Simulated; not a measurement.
Born–Oppenheimer molecular dynamics of F$_{3}$GeH$_{3}$ (7 atoms, charge 0, multiplicity 1). It starts at the highest image of a converged band. Of that band: Neighbouring images differ by up to 1.9 eV, so the band resolves the path poorly. A vibrational analysis at the climbing image gives one clearly imaginary mode, 1583i cm⁻¹: a first-order saddle point.

Theory: RHF/def2-SVP.

```
ensemble                      : NVE (velocity Verlet)
time step                     : 0.5 fs
steps asked                   : 200
starting velocities drawn for : 100 K
seed                          : 10922
```

Frames 2.5 fs apart, positions in Å.

Velocities at 30.0 fs (Å/ps):

```
Ge -2.18 6.17 -4.02
F 3.62 -14.52 25.20
F -1.42 -2.48 1.35
F 4.10 -2.94 -14.00
H -5.75 7.84 -3.41
H -14.58 -14.01 28.52
H 58.39 -62.18 28.25
```

```xyz
7
Properties=species:S:1:pos:R:3 time_fs=30.0 energy_less_start_eV=-1.720 T=2764
Ge -0.304 0.033 -0.131
F -0.184 -1.027 2.132
F 1.321 0.506 0.129
F -0.851 1.036 -1.440
H -0.155 -1.415 -0.514
H -1.227 0.389 0.888
H -0.082 -1.231 3.095
7
Properties=species:S:1:pos:R:3 time_fs=32.5 energy_less_start_eV=-2.082 T=3313
Ge -0.309 0.048 -0.141
F -0.174 -1.066 2.203
F 1.318 0.501 0.132
F -0.841 1.028 -1.474
H -0.176 -1.401 -0.533
H -1.290 0.375 0.982
H 0.050 -1.357 3.046
7
Properties=species:S:1:pos:R:3 time_fs=35.0 energy_less_start_eV=-1.995 T=3186
Ge -0.315 0.064 -0.152
F -0.163 -1.106 2.276
F 1.314 0.497 0.137
F -0.828 1.019 -1.508
H -0.211 -1.393 -0.571
H -1.340 0.385 1.050
H 0.191 -1.483 2.963
7
Properties=species:S:1:pos:R:3 time_fs=37.5 energy_less_start_eV=-1.964 T=3141
Ge -0.322 0.079 -0.162
F -0.154 -1.145 2.346
F 1.311 0.494 0.141
F -0.815 1.008 -1.541
H -0.258 -1.381 -0.618
H -1.328 0.403 1.033
H 0.383 -1.661 2.991
7
Properties=species:S:1:pos:R:3 time_fs=40.0 energy_less_start_eV=-2.240 T=3558
Ge -0.330 0.095 -0.172
F -0.139 -1.190 2.423
F 1.307 0.492 0.146
F -0.801 0.998 -1.572
H -0.312 -1.355 -0.662
H -1.260 0.427 0.944
H 0.464 -1.730 2.886
7
Properties=species:S:1:pos:R:3 time_fs=42.5 energy_less_start_eV=-2.075 T=3313
Ge -0.338 0.109 -0.183
F -0.122 -1.237 2.503
F 1.303 0.491 0.151
F -0.786 0.987 -1.601
H -0.367 -1.319 -0.696
H -1.201 0.479 0.870
H 0.510 -1.762 2.735
7
Properties=species:S:1:pos:R:3 time_fs=45.0 energy_less_start_eV=-2.080 T=3318
Ge -0.345 0.123 -0.196
F -0.110 -1.280 2.580
F 1.298 0.490 0.156
F -0.771 0.977 -1.630
H -0.418 -1.290 -0.717
H -1.214 0.579 0.891
H 0.662 -1.880 2.632
7
Properties=species:S:1:pos:R:3 time_fs=47.5 energy_less_start_eV=-2.154 T=3427
Ge -0.352 0.137 -0.209
F -0.090 -1.329 2.657
F 1.293 0.490 0.161
F -0.755 0.968 -1.658
H -0.462 -1.280 -0.718
H -1.257 0.703 0.955
H 0.664 -1.880 2.529
7
Properties=species:S:1:pos:R:3 time_fs=50.0 energy_less_start_eV=-1.981 T=3170
Ge -0.359 0.150 -0.223
F -0.066 -1.381 2.733
F 1.286 0.489 0.166
F -0.738 0.961 -1.685
H -0.500 -1.289 -0.693
H -1.261 0.801 0.968
H 0.592 -1.820 2.431
7
Properties=species:S:1:pos:R:3 time_fs=52.5 energy_less_start_eV=-2.041 T=3257
Ge -0.367 0.165 -0.235
F -0.049 -1.429 2.811
F 1.279 0.488 0.170
F -0.721 0.954 -1.713
H -0.531 -1.303 -0.638
H -1.208 0.851 0.901
H 0.652 -1.847 2.287
7
Properties=species:S:1:pos:R:3 time_fs=55.0 energy_less_start_eV=-2.100 T=3344
Ge -0.376 0.179 -0.246
F -0.026 -1.480 2.884
F 1.270 0.486 0.173
F -0.703 0.949 -1.740
H -0.555 -1.308 -0.555
H -1.131 0.869 0.791
H 0.598 -1.806 2.249
7
Properties=species:S:1:pos:R:3 time_fs=57.5 energy_less_start_eV=-1.916 T=3071
Ge -0.384 0.193 -0.259
F 0.002 -1.534 2.952
F 1.261 0.484 0.175
F -0.685 0.944 -1.768
H -0.571 -1.302 -0.456
H -1.101 0.912 0.729
H 0.476 -1.725 2.284
```

Of the whole run (100 fs, mean temperature of the second half 3105 K): The conserved energy stayed within 0.93 meV per atom of its start (net change -0.35 meV per atom), so the integration is sound. The kinetic energy rose, since the run started high on the potential surface and went downhill. It ends in pieces (F2GeH2 + FH), so much of that is their flight and rotation, not heat. A run of 0.1 ps of so small a system gives no equilibrium averages. The orbitals stay closed-shell, which can raise the energy where a bond breaks towards radicals; this wasn't checked here.

Run time: 5.2 min on 1 thread of Arm Neoverse V2, with other jobs on the host, peak memory 0.17 GiB.
